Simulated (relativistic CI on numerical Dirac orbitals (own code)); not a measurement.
Method of calculation: Dirac-Coulomb-Breit CI, separate exchange-only KLI orbitals for each configuration, model QED, unscaled Slater integrals (own radial code, finite nucleus).

The strongest absorption lines from the ground level of an ion, among the configurations computed and to levels below about 456 eV (vacuum wavelength in Å, gf): 27.409 (0.078), 27.709 (1.7), 27.747 (0.74), 27.897 (0.059), 27.993 (1), 28.066 (0.19), 28.261 (0.059), 28.306 (0.06).

Q: Which ion is it?
A. Bh58+
B. Bk48+
C. Bh56+
D. Cn63+

A: A. Bh58+ has 49 electrons and the ground level 4s²4p⁶4d¹⁰4f³ ⁴I°9/2; the strongest line goes to 4s²4p⁶4d⁹4f⁴ ⁴I9/2. The pattern of lines fixes the number of electrons, and along that sequence the line energies rise steadily with the charge (about as its square where n changes within one kind of shell, about linearly where n is kept but much faster in heavy ions where fine structure, which grows about as Z⁴, sets the gap, and irregularly where shells cross), which fixes Z. Configurations outside the model, such as inner-shell arrays, can give stronger lines. At this charge energies of transitions that change n are usually good to better than 1 %, and those within a shell (Δn = 0) to a few per cent.

LS names give the leading component of a level, which can be under half, so a name can repeat, a term be missing and a line seem to break the LS rules.

Timing: the calculation behind this took 2.5 s of wall time on one thread (processor not recorded).
